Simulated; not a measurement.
Born–Oppenheimer molecular dynamics of ClH$_{3}$Sn (5 atoms, charge 0, multiplicity 1). It starts from a relaxed structure.

The calculation used RKS revPBE/def2-SVP.

* ensemble: NVE (velocity Verlet)
* time step: 0.5 fs
* steps asked: 300
* starting velocities drawn for: 1000 K
* seed: 395764

First frame:

```xyz
5
Properties=species:S:1:pos:R:3
Sn 0.000 0.000 -0.050
Cl 0.000 0.000 2.339
H 1.658 0.000 -0.539
H -0.828 1.435 -0.539
H -0.828 -1.435 -0.539
```

**Question.** What does the run give?

**Answer.** All steps were run.

```yaml
steps_done: 300
time_covered: 150 fs
mean_temperature_over_the_second_half: 495 K
spread_of_the_potential_energy_over_the_second_half: 19.6 meV per atom
mean_potential_energy_of_the_second_half_above_the_start: 39.4 meV per atom
```

The conserved energy stayed within 0.66 meV per atom of its start (net change 0.31 meV per atom), so the integration is sound. The temperature averaged 0.50 of the 1000 K drawn at the start: a run that starts near a minimum puts about half its kinetic energy into the potential. A run of 0.15 ps of so small a system gives no equilibrium averages.

**Question.** What happens to the structure?

**Answer.** The same pairs are bonded in the first frame and the last. Pairs count as bonded within 1.25 times the sum of covalent radii (0.12 Å more for H–H). Another seed would give other details.

**Question.** How do temperature and energy run in time?

**Answer.** 
| time (fs) | T (K) | potential energy less start (eV) | conserved less start (meV/atom) |
| --- | --- | --- | --- |
| 0.0 | 1000 | 0.000 | 0.00 |
| 12.5 | 526 | 0.184 | 0.16 |
| 25.0 | 178 | 0.321 | 0.45 |
| 37.5 | 867 | 0.052 | 0.09 |
| 50.0 | 367 | 0.247 | 0.36 |
| 62.5 | 270 | 0.285 | 0.40 |
| 75.0 | 784 | 0.085 | 0.20 |
| 87.5 | 164 | 0.327 | 0.50 |
| 100.0 | 473 | 0.206 | 0.34 |
| 112.5 | 570 | 0.168 | 0.28 |
| 125.0 | 231 | 0.301 | 0.52 |
| 137.5 | 516 | 0.189 | 0.29 |
| 150.0 | 532 | 0.183 | 0.31 |

Run time: 4.8 min on 1 thread of Arm Neoverse V2, on a shared host, peak memory 0.097 GiB.
